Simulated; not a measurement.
Coupled-cluster diagnostics for YCl3.

Geometry of the singlet (PBE-D4/def2-SVP):

Cartesian coordinates in Å:
```
Y 0.002 0.001 0.001
Cl 1.486 -0.940 -1.698
Cl -0.820 2.292 -0.226
Cl -0.668 -1.353 1.923
```

In the def2 sets Y takes a core potential; there is no spin–orbit coupling. Correlated methods freeze 15 core orbitals; core or outer-core shells of Y are correlated, in sets that lack core-valence functions.

(1) Estimate the CCSD(T) correlation energy, the shares of MP2 and (T), T1 and the reference's ⟨S²⟩ for: charge 0, singlet, own geometry in def2-TZVPP; and the rough time on 4 threads of Arm Neoverse V1 on a shared host.

## Answers

(1) 
```tsv
state	basis	correlation (eV)	MP2 share (%)	(T) share (%)	T1	⟨S²⟩ (pure)	wall time
charge 0, singlet, own geometry	def2-TZVPP	-24.177	90.7	3.9	0.010	0.00 (0.00)	50 s
```
Customary marks for T1 are 0.02 (closed shells), 0.045 (open shells) and about 0.05 (3d metals). T1 stays under 0.02 throughout.
